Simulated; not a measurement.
The numbers below are computed, except where a source is named.
Fm49+, configuration [Kr] 4d10 4f5.

Code: a radial shooting solver on a logarithmic mesh with Libxc functionals. Model: Dirac Kohn-Sham, LB94 model potential, spin-unpolarised, spherical densities, finite nucleus; open shells fill j = l - 1/2 first; Fermi nuclear charge, rms radius 5.89 fm (estimated from 0.836 A^(1/3) + 0.57 fm).

Energy parts (hartree):
kinetic: 43359.9044
electron-nucleus: -83809.5490
Hartree: 7608.5661
(The LB94 potential has no energy functional, so no total or exchange-correlation energy is given.)

Orbitals (lengths in bohr, moments of r in powers of bohr):
\begin{tabular}{lrrr}
orbital & occ. & eigenvalue (hartree) & <r^4> \\ \hline
1s1/2 & 2 & -5322.901 & 1.235e-07 \\
2s1/2 & 2 & -1095.209 & 0.00001596 \\
2p1/2 & 2 & -1064.364 & 8.809e-06 \\
2p3/2 & 4 & -847.8720 & 0.00001951 \\
3s1/2 & 2 & -344.4684 & 0.0005544 \\
3p1/2 & 2 & -329.9739 & 0.0004594 \\
3p3/2 & 4 & -278.4940 & 0.0008050 \\
3d3/2 & 4 & -255.5978 & 0.0004955 \\
3d5/2 & 6 & -245.6720 & 0.0005775 \\
4s1/2 & 2 & -145.5590 & 0.009351 \\
4p1/2 & 2 & -138.8658 & 0.009052 \\
4p3/2 & 4 & -123.3093 & 0.01416 \\
4d3/2 & 4 & -112.7803 & 0.01301 \\
4d5/2 & 6 & -109.8454 & 0.01454 \\
4f5/2 & 5 & -96.85239 & 0.01059 \\
4f7/2 & 0 & -95.94717 & 0.01112 \\
\end{tabular}

The highest occupied level is 4f5/2 at -2635.5 eV. For comparison, the ionisation energy in NIST's Atomic Spectra Database is 2590 eV (theoretical). In exact Kohn-Sham theory the highest level is minus the ionisation energy, but local and semilocal functionals leave it too shallow, through self-interaction and a potential that decays too fast; potentials with the right tail come closer. The density falls to 0.001 e/bohr^3 at r = 0.86 bohr.

Beside tabulated values, note that spin-unpolarised runs miss the spin-polarisation part of the exchange energy of open shells.

Timing: the run behind this needed 0.11 s of wall time on one thread (processor not recorded).
